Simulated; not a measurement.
Reactions of `[F][Al]([Cl])[SeH]`.

Calculated with an electronic-structure code (gas phase, PBE0-D4/def2-TZVP geometries, no zero-point term in ΔE). CCSD(T)/CBS adds triple-zeta CCSD(T) − MP2 to the extrapolated MP2 energy (def2 sets, frozen cores). This one scheme is used for every species. Functionals use def2-TZVPP. B3LYP here is the variant with VWN-RPA as its local correlation; programs differ in this. Elements past krypton have def2 core potentials. For Br, Ge, I, Se, Zr outer-core shells are correlated without core-valence functions, which leaves a few kJ/mol of doubt a bond. Scalar relativity is left out up to krypton. One conformer a species, not always the lowest.

| reaction | B3LYP-D4 (kJ/mol) | CCSD/CBS(def2) (kJ/mol) | B2PLYP (kJ/mol) | CCSD(T)/CBS(def2) (kJ/mol) |
| --- | --- | --- | --- | --- |
| `[F][Al]([Cl])[SeH]` + `[OH][Zr]([Cl])([Cl])[I]` → `[OH][Al]([F])[SeH]` + `[Cl][Zr]([Cl])([Cl])[I]` | 6 | 8 | 4 | 5 |
| `[F][Al]([Cl])[SeH]` + CH₃SH → `C[S][Al]([F])[Cl]` + H₂Se | 10 | 15 | 13 | 14 |
| `[F][Al]([Cl])[SeH]` + `B[SiH](C)Cl` → `C[SiH](Cl)[Al]([F])[Cl]` + `B[SeH]` | -6 | 1 | -5 | -3 |
| `[F][Al]([Cl])[SeH]` + `C=[C]([GeH3])Br` → `[F][Al]([Cl])[Br]` + `C=[C]([GeH3])[SeH]` | -46 | -49 | -46 | -48 |
| `[F][Al]([Cl])[SeH]` + `CNCSC` → `C[NH][Al]([F])[Cl]` + `CSC[SeH]` | 8 | 10 | 7 | 10 |
| `[F][Al]([Cl])[SeH]` + `C[SeH]` → `C[Se][Al]([F])[Cl]` + H₂Se | 1 | 4 | 5 | 3 |
| `[F][Al]([Cl])[SeH]` + `CN(C)[Si]Cl` → `[Cl][Al]([Cl])[SeH]` + `CN(C)[Si]F` | -15 | -18 | -16 | -16 |
| `[F][Al]([Cl])[SeH]` + `C[O][Al]1[CH2][NH]1` → `C[Se][Al]([F])[Cl]` + `[OH][Al]1[CH2][NH]1` | -46 | -50 | -47 | -53 |
| `[F][Al]([Cl])[SeH]` + CH₃NH₂ → `C[NH][Al]([F])[Cl]` + H₂Se | 21 | 26 | 22 | 26 |
| `[F][Al]([Cl])[SeH]` + `C[CH2][AlH][SH]` → `C[CH2][AlH][SeH]` + `[F][Al]([SH])[Cl]` | -1 | -1 | -1 | -1 |

Largest T1 diagnostic: 0.015, for `[Cl][Zr]([Cl])([Cl])[I]`.

Wall times of runs on species here (3 to 14 atoms): PBE0-D4/def2-TZVPP single point (27 runs), 0.35 to 15 s each; B3LYP-D4/def2-TZVPP single point (27 runs), 0.5 to 15 s each; PBE0-D4/def2-TZVP relaxation (27 runs), 2.7 s to 4.9 min each; CCSD(T)/def2-TZVPP single point (26 runs), 1.4 s to 9.5 min each; PBE0-D4/def2-TZVP vibrational analysis (22 runs), 4.5 s to 6.4 min each. They ran on 2 to 4 threads of various AMD EPYC, Arm Neoverse and Intel Xeon processors (where recorded). Some hosts were shared, and the program was a development build.
